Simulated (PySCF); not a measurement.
[Mo(CO)5(N2)], neutral singlet in the gas phase. 

Cartesian coordinates (Å):
```xyz
13

Mo     0.0081     0.0091    -0.0024
O      2.2391     0.3202    -2.2990
C      1.4344     0.2230    -1.4715
O     -2.2798    -0.1933    -2.2542
C     -1.4579    -0.1011    -1.4431
O     -2.2133    -0.4120     2.2857
C     -1.4148    -0.2448     1.4634
O      2.3103     0.0726     2.2439
C      1.4797     0.0670     1.4364
O      0.3475    -3.1440    -0.1732
C      0.2243    -1.9909    -0.1102
N     -0.3425     3.2278     0.1683
N     -0.2207     2.1109     0.1096
```
Charge 0, spin multiplicity 1.

All levels are single points at this geometry (BP86-D3(BJ)/def2-SVP); Pople sets use spherical d functions. Orbital energies aren't observables, and empty levels follow the basis.

B3LYP/6-31G* (LANL2DZ on Mo) in PySCF gives dipole (D) = 1.08.

### Question
Estimate the dipole (D) from each of these levels: B3LYP-D3(BJ)/def2-TZVP in PySCF; TPSSh-D3(BJ)/def2-TZVP in PySCF; B3LYP/6-311+G** (LANL2DZ on Mo) in PySCF; M06-2X/6-31G* (LANL2DZ on Mo) in PySCF; SVWN5/6-31G* (LANL2DZ on Mo) in PySCF.

### Answer

```csv
level,dipole (D)
B3LYP-D3(BJ)/def2-TZVP in PySCF,1.28
TPSSh-D3(BJ)/def2-TZVP in PySCF,1.17
B3LYP/6-311+G** (LANL2DZ on Mo) in PySCF,1.26
M06-2X/6-31G* (LANL2DZ on Mo) in PySCF,1.56
SVWN5/6-31G* (LANL2DZ on Mo) in PySCF,0.70
```
